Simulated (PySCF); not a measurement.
Constitutional and geometric isomers with formula C2H4N2. Gas-phase values, no solvent. One relaxed conformer stands for each flexible species; it need not be the lowest. Strings in code marks are SMILES.

All values below come from PySCF with PBE-D3(BJ)/def2-TZVP // B3LYP-D3(BJ)/def2-TZVP. 

```json
[
 {"species": "`CNC#N`", "HOMO–LUMO gap (eV)": "5.58", "HOMO (eV)": "-6.15"},
 {"species": "`[H]/N=C\\C=N/[H]` (N–C–C–N torsion 180°)", "HOMO–LUMO gap (eV)": "3.15", "HOMO (eV)": "-6.25"},
 {"species": "`N=C=CN`", "HOMO–LUMO gap (eV)": "3.13", "HOMO (eV)": "-4.59"},
 {"species": "`[H]/N=C\\N=C` (C–N–C–N torsion 68°)", "HOMO–LUMO gap (eV)": "3.68", "HOMO (eV)": "-6.09"}
]
```
